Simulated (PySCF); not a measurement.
Vertical excitations of a molecule C₂H₄N₂OSi from TDDFT-CAM-B3LYP/def2-SVPD run with PySCF, as energy in eV (oscillator strength): 4.99 (0.000), 5.91 (0.216), 6.95 (0.001), 7.47 (0.001), 7.60 (0.000), 7.62 (0.003), 7.65 (0.305), 7.84 (0.002), 7.95 (0.000), 8.04 (0.124). Lowest triplet (TDA): 4.00 eV. Geometry: PBE-D3(BJ)/def2-SVP. The values are those of a single conformer.

**Question.** Pick the molecule that these values belong to.
(A) N#C/C=N/[SiH2]O
(B) N#C/N=C/O[SiH3]
(C) O[Si@H]1C=NC=N1
(D) O[SiH]1N=CC=N1

**Answer.** B, N#C/N=C/O[SiH3]
